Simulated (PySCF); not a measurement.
The vertical singlet excitations below were computed for one of the candidates. Method: TDDFT CAM-B3LYP/def2-SVPD, vertical, gas phase, core orbitals frozen in the response in PySCF. Geometries: GFN2-xTB, one conformer each.

```csv
state,E (eV),f
S1,4.88,0.0087
S2,5.18,0.0043
S3,5.33,0.079
S4,5.71,0.071
S5,5.85,0.111
S6,6.19,0.171
S7,6.39,0.018
S8,6.45,0.031
```

Triplets computed (Tamm–Dancoff): 4.10, 4.16, 4.25 eV.

Question: Which candidate is it? All have the formula C7H8NP.
A. `C#CCn1cpc(C)c1`
B. `C/C=P/C1=CC=CN=C1`
C. `C(=C)Pc1cccnc1`
D. `C=CC1=C(C)C=PC=N1`

Answer: C. Its S1 lies at 4.88 eV; the nearest of the others has S1 at 4.62 eV. S1 is HOMO→LUMO (36%), HOMO-2→LUMO (29%), HOMO-1→LUMO (29%). Löwdin shares by element: HOMO phosphorus 42%, carbon 30% or more (atoms not listed hold the other 29%); LUMO carbon 50% or more, nitrogen 19% (atoms not listed hold the other 31%). At the same level the other candidates give, for their lowest levels:
- `C/C=P/c1cccnc1`: 4.62 eV (f 0.005); 4.92 eV (f 0.017); 5.20 eV (f 0.032); 5.31 eV (f 0.168); 5.46 eV (f 0.048); T1 2.74 eV; HOMO -8.46, LUMO -0.56 eV
- `C=Cc1ncpcc1C`: 3.65 eV (f 0.004); 4.24 eV (f 0.325); 4.43 eV (f 0.000); 4.79 eV (f 0.123); 5.37 eV (f 0.010); T1 2.56 eV; HOMO -7.75, LUMO -1.10 eV
- `C#CCn1cpc(C)c1`: 5.40 eV (f 0.131); 5.54 eV (f 0.020); 5.96 eV (f 0.017); 6.11 eV (f 0.014); 6.21 eV (f 0.035); T1 3.49 eV; HOMO -7.46, LUMO 0.72 eV

The values belong to the conformer `[CH2:1]=[CH:2][PH:3][c:4]1[cH:5][cH:6][cH:7][n:8][cH:9]1`: C1–C2–P3–C4 118°, C2–P3–C4–C5 77°.

Time and hardware: 4 timed runs behind this (TDDFT CAM-B3LYP/def2-SVPD; inputs of 17 atoms) took 48 s to 3.6 min of wall time each, on one thread of various AMD EPYC and Intel Xeon processors (where recorded). Some hosts were shared with other jobs.
